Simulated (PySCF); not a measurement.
# Computed NMR parameters against published values

Mapped SMILES: `[CH3:1][S:2](=[O:3])(=[O:4])[c:5]1[cH:6][cH:7][cH:8][s:9]1` (H(Xn): hydrogen on atom n).

Theory: σ from GIAO-B97-2/pcSseg-2, geometry from PBE0-D3(BJ)/def2-TZVP, in PySCF 2.14.0 with density-fitted response routines (averaged over atoms made equivalent by symmetry, fast rotation or ring inversion, one conformer, isolated molecule, no relativistic terms).

Reference values: estimated from measurements, as parent shift plus tabulated substituent increment (solution, not stated per compound (mostly CDCl3 or CCl4); Pretsch, Buehlmann, Badertscher, Structure Determination of Organic Compounds, 4th ed. (2009)).
| atoms | quantity | reference | computed | computed, scaled |
| --- | --- | --- | --- | --- |
| H(C6) | δ $^{1}$H | 7.99 | 7.88 | 7.55 |
| H(C8) | δ $^{1}$H | 7.99 | 7.70 | 7.38 |
| H(C7) | δ $^{1}$H | 7.16 | 7.30 | 7.00 |

Computed shifts are σ(ref) − σ with the named reference compound (TMS for H and C) calculated as an isolated molecule at the same level. The measured values may be among those fitted. Empirical linear scaling, fitted to shifts measured mostly in CDCl3 for H and C (δ vs TMS): $^{1}$H (scatter 0.14 ppm rms, 0.16 ppm with the 5 outliers that the fit left out). A few per cent of atoms miss by over 2 rms, more outside the fitted compound classes.

How far are the unscaled $^{1}$H shifts from the references?

Answers

Mean signed difference -0.09 ppm, mean absolute 0.18 ppm over 3 comparisons; the largest is -0.29 ppm at H(C8) (hydrogen on an aromatic CH next to the ring sulfur).

The B97-2/pcSseg-2 NMR shielding run behind this (15 atoms in its input) needed 3.2 min of wall time on 2 threads of Intel Xeon at 2.5 GHz, with a peak memory of 2.8 GiB. The host was shared with other jobs, which can slow a run.
